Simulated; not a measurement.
Constitutional and geometric isomers with formula C2H10Si2. Isolated molecules, 0 K electronic values unless said otherwise. One relaxed conformer stands for each flexible species; it need not be the lowest. Strings in code marks are SMILES.

Quantity: electronic energy of isomers of C2H10Si2 relative to `C[SiH](C)[SiH3]`, in kcal/mol.

A: `C[SiH2][SiH2]C` (C–Si–Si–C torsion 180°)
B: `CC[SiH2][SiH3]` (C–C–Si–Si torsion 59°)
C: `[SiH3]CC[SiH3]` (Si–C–C–Si torsion 180°)
D: `C[SiH2]C[SiH3]` (C–Si–C–Si torsion 61°)
E: `CC([SiH3])[SiH3]`

Put the candidates in order of electronic energy of isomers of C2H10Si2 relative to `C[SiH](C)[SiH3]`, lowest first, for CAM-B3LYP/cc-pVTZ // PBE0-D3(BJ)/def2-TZVP.

D (-0.12 kcal/mol), A (0.39 kcal/mol), B (11.9 kcal/mol), E (13.8 kcal/mol), C (14.5 kcal/mol)
